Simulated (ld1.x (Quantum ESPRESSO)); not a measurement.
## Before and after: TM potential for berkelium (Bk)

berkelium (Bk), norm-conserving Troullier–Martins (Kleinman–Bylander form), made with ld1.x (Quantum ESPRESSO) 7.5 (BLYP, fully relativistic). Core [Xe] 4f14 5d10 6s2, reference 5f8 6p6 6d0 7s0 7p0 (charge +3). Waves: 6p (bound): rc 2.25 bohr; 6d (bound, empty): rc 2.95 bohr; 5f (bound): rc 1.60 bohr; 7s (bound, empty): rc 2.25 bohr. Local part: the s channel. Core correction: a·sin(br)/r model core inside 0.85 bohr.

Open shells are filled in proportion to 2j + 1 (rel_dist='average').

All-electron outer shells of the reference configuration (BLYP, scalar-relativistic, ld1.x):

```json
{"shell": "5d", "level (eV)": "-150.46", "outermost node (bohr)": "0.39", "outermost maximum (bohr)": "0.71"}
{"shell": "6s", "level (eV)": "-82.27", "outermost node (bohr)": "0.70", "outermost maximum (bohr)": "1.21"}
{"shell": "6p", "level (eV)": "-50.38", "outermost node (bohr)": "0.80", "outermost maximum (bohr)": "1.46"}
{"shell": "5f", "level (eV)": "-31.59", "outermost node (bohr)": "0.39", "outermost maximum (bohr)": "0.89"}
{"shell": "7s", "level (eV)": "-23.91", "outermost node (bohr)": "1.55", "outermost maximum (bohr)": "2.82"}
{"shell": "6d", "level (eV)": "-23.30", "outermost node (bohr)": "0.95", "outermost maximum (bohr)": "2.04"}
{"shell": "7p", "level (eV)": "-17.11", "outermost node (bohr)": "1.92", "outermost maximum (bohr)": "3.54"}
```

Change: wave 6p (bound): rc 2.25 bohr becomes 6p (bound): rc 3.02 bohr.

Cutoffs: the cutoffs (Ry, on a coarse ladder) from which the occupation-weighted sum of valence levels, in a spherical-Bessel basis at the reference potential, stays within 10 and 1 mRy of its value at 400 Ry; they do not see the model core or the augmentation charge, which bear on the density cutoff. Errors are all-electron minus pseudo energies relative to the spin-unpolarised reference configuration.

Question: How do hardness, ghosts and transferability respond?

Answer: The potential gets neither clearly harder nor softer (120 Ry and 180 Ry → 120 Ry and 180 Ry); both files keep a bound ghost (s); of the 7 tests that both files solve, the error grows in 0 and shrinks in 3 by more than 15 % and 0.3 meV (median size 456.3 → 409.6 meV). That the errors move this way runs against the usual rule that smaller radii transfer better.

| quantity | base | changed |
| --- | --- | --- |
| cutoff, loose | 120 Ry | 120 Ry |
| cutoff, tight | 180 Ry | 180 Ry |
| loose cutoff by channel (10 mRy a level) | p 18 Ry, f 100 Ry | p 15 Ry, f 100 Ry |
| bound ghosts | s (extra level of the local part) | s (extra level of the local part) |
| error for 5f9 6p6 6d0 7s2 7p0, meV [ΔE -42.98 eV] | -104 | -55 |
| error for 5f9 6p6 6d0 7s1 7p0, meV [ΔE -36.45 eV] | -276 | -227 |
| error for 5f9 6p6 6d0 7s0 7p0, meV [ΔE -24.13 eV] | -456 | -410 |
| error for 5f7 6p6 6d0 7s0 7p0, meV [ΔE 39.01 eV] | -527 | -465 |
| error for 5f9 6p6 6d0 7s1.5 7p0, meV [ΔE -40.40 eV] | -184 | -135 |
| error for 5f9 6p6 6d0 7s0 7p2, meV [ΔE -36.27 eV] | -793 | -733 |
| error for 5f9 6p6 6d0 7s0 7p1, meV [ΔE -32.28 eV] | -700 | -643 |

 A true bound ghost makes a file unfit for plane-wave use even where its test errors are small: the radial tests pick states by their node count and pass the ghost by.

Two timed runs behind this took 2.8 s of wall time each, on one thread (processor not recorded).
